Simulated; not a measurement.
All-electron atom: the plutonium ion Pu41+ in [Kr] 4d10 4f7.

All-electron calculation, Dirac Kohn-Sham, BLYP, spin-unpolarised, spherical densities, finite nucleus; open shells fill j = l - 1/2 first; Fermi nuclear charge, rms radius 5.8948 fm. Program: a radial shooting solver on a logarithmic mesh with Libxc functionals.

Energy parts (hartree):
| part | energy |
|---|---|
| total | -28693.6130 |
| kinetic | 35701.1490 |
| electron-nucleus | -71218.3085 |
| Hartree | 7256.5790 |
| exchange-correlation | -433.0325 |

Orbitals (lengths in bohr, moments of r in powers of bohr; <r^-3> diverges for s and p1/2):
| orbital | occ. | eigenvalue (hartree) | <r^-3> | <1/r> | <r^4> | small-component weight |
|---|---|---|---|---|---|---|
| 1s1/2 | 2 | -4539.334 | - | 127.3 | 1.750e-07 | 1.34e-01 |
| 2s1/2 | 2 | -903.3267 | - | 32.35 | 0.00002345 | 3.17e-02 |
| 2p1/2 | 2 | -874.9054 | - | 32.35 | 0.00001328 | 3.19e-02 |
| 2p3/2 | 4 | -718.1937 | 38250 | 23.37 | 0.00002600 | 2.67e-02 |
| 3s1/2 | 2 | -273.2698 | - | 11.79 | 0.0008193 | 1.10e-02 |
| 3p1/2 | 2 | -260.1897 | - | 11.71 | 0.0006894 | 1.10e-02 |
| 3p3/2 | 4 | -223.5736 | 9678 | 9.338 | 0.001115 | 9.46e-03 |
| 3d3/2 | 4 | -202.7681 | 1724 | 9.232 | 0.0006978 | 9.33e-03 |
| 3d5/2 | 6 | -195.4085 | 1311 | 8.764 | 0.0007992 | 8.96e-03 |
| 4s1/2 | 2 | -109.9483 | - | 5.262 | 0.01435 | 4.34e-03 |
| 4p1/2 | 2 | -103.9840 | - | 5.170 | 0.01416 | 4.25e-03 |
| 4p3/2 | 4 | -93.34698 | 2889 | 4.364 | 0.02088 | 3.72e-03 |
| 4d3/2 | 4 | -83.88523 | 500.2 | 4.220 | 0.01989 | 3.54e-03 |
| 4d5/2 | 6 | -81.83258 | 372.9 | 4.060 | 0.02198 | 3.42e-03 |
| 4f5/2 | 6 | -69.86626 | 99.08 | 3.858 | 0.01734 | 3.11e-03 |
| 4f7/2 | 1 | -69.26708 | 92.98 | 3.800 | 0.01811 | 3.06e-03 |

The highest occupied level is 4f7/2 at -1884.9 eV. Summed over all electrons, <r^2> = 3.237 bohr^2, which gives a Langevin (diamagnetic) susceptibility term of -2.56 x 10^-6 cm^3/mol. The electron density at the nucleus is 7.233e+06 e/bohr^3. For comparison, the ionisation energy in NIST's Atomic Spectra Database is 1890 eV (theoretical). In exact Kohn-Sham theory the highest level is minus the ionisation energy; the functional's error, spin-orbit coupling or QED terms that a run lacks, the filling of open shells and the uncertainty of a tabulated value can all part the two. The density falls to 0.001 e/bohr^3 at r = 0.97 bohr.

Beside tabulated values, note that spin-unpolarised runs miss the spin-polarisation part of the exchange energy of open shells.

The run behind this needed 0.12 s on one thread (processor not recorded).
